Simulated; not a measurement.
Results of a calculation; reference values are marked as such.
All-electron atom: the promethium ion Pm3+ in [Kr] 4d10 4f4 5s1 5p6 6s1 (not the ground configuration). Level of theory: Dirac Kohn-Sham, LDA (Slater exchange, Perdew-Wang correlation), spin-unpolarised, spherical densities, finite nucleus; open shells fill j = l - 1/2 first; Fermi nuclear charge, rms radius 4.962 fm (a radial shooting solver on a logarithmic mesh with Libxc functionals).

Unscreened Slater integrals over Kohn-Sham orbitals (cm^-1). Large and small components are both included. Empty in this configuration: 4f7/2.

integral          value
F0(6s1/2,6s1/2)   63206
F0(6s1/2,4f5/2)   81660
G3(6s1/2,4f5/2)  4053.6
F0(6s1/2,5p3/2)   76363
G1(6s1/2,5p3/2)  7476.7
F0(6s1/2,5p1/2)   76930
G1(6s1/2,5p1/2)  6678.4
F0(6s1/2,4f7/2)   81595
G3(6s1/2,4f7/2)  4101.1
F0(4f5/2,4f5/2)  223800
F2(4f5/2,4f5/2)  105800
F4(4f5/2,4f5/2)   66244
F0(4f5/2,5p3/2)  146600
F2(4f5/2,5p3/2)   52480
G2(4f5/2,5p3/2)   27526
G4(4f5/2,5p3/2)   21439
F0(4f5/2,5p1/2)  152300
G2(4f5/2,5p1/2)   31194
F0(4f5/2,4f7/2)  222760
F2(4f5/2,4f7/2)  105290
F4(4f5/2,4f7/2)   65918
G2(4f5/2,4f7/2)  105100
G4(4f5/2,4f7/2)   65804
G6(4f5/2,4f7/2)   47298
F0(5p3/2,5p3/2)  123170
F2(5p3/2,5p3/2)   66705
F0(5p3/2,5p1/2)  126030
G2(5p3/2,5p1/2)   67686
F0(5p3/2,4f7/2)  146320
F2(5p3/2,4f7/2)   52750
G2(5p3/2,4f7/2)   27965
G4(5p3/2,4f7/2)   21729
F0(5p1/2,5p1/2)  129180
F0(5p1/2,4f7/2)  151990
G4(5p1/2,4f7/2)   24301
F0(4f7/2,4f7/2)  221740
F2(4f7/2,4f7/2)  104790
F4(4f7/2,4f7/2)   65601
F6(4f7/2,4f7/2)   47150

Run time: the run behind this needed 0.19 s on one thread (processor not recorded).
